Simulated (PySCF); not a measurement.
Molfile (atoms numbered from 1):
```
CH7NO2Si2
     RDKit          3D

 13 12  0  0  0  0  0  0  0  0999 V2000
   -2.3562    0.7524    0.2687 N   0  0  0  0  0  0  0  0  0  0  0  0
   -1.5859   -0.1076   -1.0067 Si  0  0  0  0  0  4  0  0  0  0  0  0
    0.0995   -0.5913   -0.2453 C   0  0  0  0  0  0  0  0  0  0  0  0
    0.2966   -1.5333    0.4837 O   0  0  0  0  0  0  0  0  0  0  0  0
    1.0829    0.2436   -0.5712 O   0  0  0  0  0  0  0  0  0  0  0  0
    2.6266    0.0587    0.0166 Si  0  0  0  0  0  4  0  0  0  0  0  0
   -2.2761    0.4072    1.2129 H   0  0  0  0  0  0  0  0  0  0  0  0
   -3.2751    1.1384    0.1202 H   0  0  0  0  0  0  0  0  0  0  0  0
   -1.3858    0.8386   -2.0993 H   0  0  0  0  0  0  0  0  0  0  0  0
   -2.2366   -1.3449   -1.4591 H   0  0  0  0  0  0  0  0  0  0  0  0
    3.2327    1.2209   -0.6170 H   0  0  0  0  0  0  0  0  0  0  0  0
    2.6047    0.1278    1.4731 H   0  0  0  0  0  0  0  0  0  0  0  0
    3.1684   -1.2100   -0.4555 H   0  0  0  0  0  0  0  0  0  0  0  0
  1  2  1  0
  2  3  1  0
  3  4  2  0
  3  5  1  0
  5  6  1  0
  1  7  1  0
  1  8  1  0
  2  9  1  0
  2 10  1  0
  6 11  1  0
  6 12  1  0
  6 13  1  0
M  END
```

Level of theory: GFN2-xTB geometry, shielding tensors at PBE0/pcSseg-1 (GIAO), in PySCF 2.14.0 with density-fitted response routines (equivalent nuclei averaged, relativity neglected, one computed conformer, no solvent model).

Scale: TMS for 13C (σref 186.93), 1H (σref 31.72), 29Si (σref 349.16); 15N (σref 267.73) against NH3; 17O (σref 336.08) vs H2O (reference shieldings calculated alike).

| atoms | nucleus | count | Hirshfeld charge | δ (ppm) |
| --- | --- | --- | --- | --- |
| H9/H10 | 1H | 2 | -0.08 | ? |
| N1 | 15N | 1 | -0.32 | -1.2 |
| O4 | 17O | 1 | -0.25 | ? |
| Si6 | 29Si | 1 | 0.38 | -44.0 |
| H7/H8 | 1H | 2 | 0.12 | 0.09 |
| O5 | 17O | 1 | -0.19 | 222.7 |
| H11/H12/H13 | 1H | 3 | -0.07 | 4.80 |
| Si2 | 29Si | 1 | 0.38 | ? |
| C3 | 13C | 1 | 0.13 | 190.1 |

Q: Complete the table.

A: 
- H9/H10: 5.05 ppm, hydrogen on a silicon bonded to C, N
- Si2: -46.0 ppm, silicon bonded to C, N, 2 H
- O4: 527.4 ppm, carbonyl oxygen

Exchangeable OH/NH protons stand at their gas-phase positions; hydrogen bonding in a real sample shifts them, mostly to higher δ. Shifts are as computed. Against solution values, carbons near 30 ppm lie about +3 ppm off and those near 130 ppm about +5 ppm. Of 1309 compounds with measured shifts, 239 miss one by over three times the rms of a fit or turn the order of signals round; such compounds aren't used in these exercises. Unscaled 17O shifts of doubly bonded oxygen tend to come out too high, by tens of ppm or more. Experimental scales use liquid or dissolved standards, which lie at an offset from isolated NH3 (liquid NH3: subtract about 20 ppm) and H2O (liquid H2O: subtract about 36 ppm).

Run time: the PBE0/pcSseg-1 NMR shielding run behind this (13 atoms in its input) needed 29 s on one thread of Arm Neoverse N1, with a peak memory of 0.71 GiB. The host was shared with other jobs, which can slow a run.
